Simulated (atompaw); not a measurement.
**Logarithmic derivatives: francium (Fr), PAW (atompaw)**

```
Element                 : francium
Generator               : atompaw 4.2.0.5
Type                    : PAW
Functional              : LDA (PW92)
Relativity              : scalar-relativistic
Frozen core             : [Xe] 4f14 5d10
Valence charge          : 9
Reference configuration : 6s2 6p6 6d0 7s0.75 7p0.25
Partial waves           : 6s (bound): rc 2.05 bohr; 7s (bound): rc 3.00 bohr; 6p (bound): rc 2.45 bohr; 7p (bound): rc 3.00 bohr; 6d (bound, empty): rc 3.00 bohr; 6d channel at 1.45 Ry: rc 3.00 bohr
Local potential         : ultrasoft scheme with l = 3 at 0 Ry, radius 2.55 bohr
Core correction         : smooth core density matched at 2.80 bohr
Augmentation charge     : sinc compensation charge, radius 2.85 bohr; PAW radius 3.00 bohr; waves and projectors: custom polynom vanderbiltortho
```

The phase is arctan(r·u′/u) with u = r·R(r), unwrapped; energies in Ry, scanned from -4 to 5 Ry. A pole is an energy at which the radial function vanishes at the test radius. The pseudo phase is shifted by a multiple of π to meet the all-electron one at the reference energy, and phase errors are pseudo minus all-electron; the curves can meet again beyond the range given. Levels narrower than the energy grid can be missing from the lists of poles.

For each channel, where are the poles, and over which energies does the pseudopotential scatter like the atom?

| channel | radius (bohr) | reference energy (Ry) | poles, all-electron | poles, pseudo | unbroken range about the reference energy with phases within 0.05 rad | phase error 1 Ry above the reference energy (rad) |
| --- | --- | --- | --- | --- | --- | --- |
| s | 3.00 | -0.19 | -1.93, 3.92 | -1.93, 1.27, 4.12 | below 0.7 | -0.111 |
| p | 3.00 | -0.06 | -0.34 | -0.34, 3.58 | below 1.8 | -0.001 |
| d | 3.00 | -0.04 | 1.84 | 1.84 | below 3.7 | -0.000 |

Phases in the d channel:

```csv
E (Ry),all-electron,pseudo
-4.00,1.404,1.398
-3.52,1.388,1.385
-3.04,1.371,1.370
-2.56,1.351,1.349
-2.08,1.323,1.322
-1.60,1.282,1.281
-1.12,1.214,1.214
-0.64,1.080,1.080
-0.16,0.690,0.690
0.32,-0.580,-0.580
0.80,-1.263,-1.263
1.28,-1.462,-1.462
1.76,-1.558,-1.558
2.24,-1.624,-1.625
2.72,-1.683,-1.685
3.20,-1.750,-1.760
3.68,-1.851,-1.895
4.16,-2.067,-2.389
4.64,-2.821,-4.136
```

The atompaw run behind this needed 24 s of wall time on one thread (processor not recorded).
